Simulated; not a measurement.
`CC[SiH2]C=S` + HI → `CC[SiH2]I` + `C=S`  (ligand exchange at the Si–C bond)

Computed with an electronic-structure code on PBE0-D4/def2-TZVP structures; ΔE is electronic, products minus reactants. CCSD(T)/CBS adds triple-zeta CCSD(T) − MP2 to the extrapolated MP2 energy (def2 sets, frozen cores). This one scheme is used for every species. Functionals use def2-TZVPP. B3LYP here is the variant with VWN-RPA as its local correlation; programs differ in this. Elements past krypton have def2 core potentials. For I outer-core shells are correlated without core-valence functions, which leaves a few kJ/mol of doubt a bond. One conformer a species, not always the lowest.

```csv
level,ΔE (kJ/mol)
B3LYP-D4,-83.0
ωB97X-V,-87.0
B3LYP,-88.2
CCSD/def2-TZVPP,-86.0
CCSD(T)/def2-TZVPP,-84.1
HF/def2-QZVPP,-100.6
SCS-MP2/def2-QZVPP,-93.3
HF/CBS(def2),-100.6
```

What does CCSD(T)/CBS give? (Best estimate.)

The program gave: -90.8 kJ/mol. The listed levels differ from it by 7.8, 3.8, 2.6, 4.8, 6.7, -9.8, -2.5, -9.8 kJ/mol.

Largest T1 diagnostic among the species: 0.016.

The D4 term adds +5.3 kJ/mol with B3LYP and +3.2 kJ/mol with PBE0; it sums over pairs of atoms, weighted by their polarisabilities, and B3LYP, whose exchange is more repulsive, gets the larger term. In def2-TZVPP, CCSD(T) changes the Hartree–Fock value by +16.3 kJ/mol (the triples alone add +1.9 kJ/mol) and MP2 changes it by +9.1 kJ/mol.

CCSD(T)/CBS has its own doubt, a few kJ/mol and more with outer-core shells, so smaller differences from it don't rank the levels.

Wall times of runs on species here (2 to 13 atoms): PBE0-D4/def2-TZVPP single point (4 runs), 0.35 to 4.4 s each; wB97X-V/def2-TZVPP single point (4 runs), 0.9 to 11 s each; PBE0-D4/def2-TZVP relaxation (4 runs), 2 to 34 s each; CCSD(T)/def2-TZVPP single point (4 runs), 0.8 s to 4.4 min each. They ran on 2 to 4 threads of Arm Neoverse V1 (where recorded). Some hosts were shared, so the times are rough. The program was a development build.
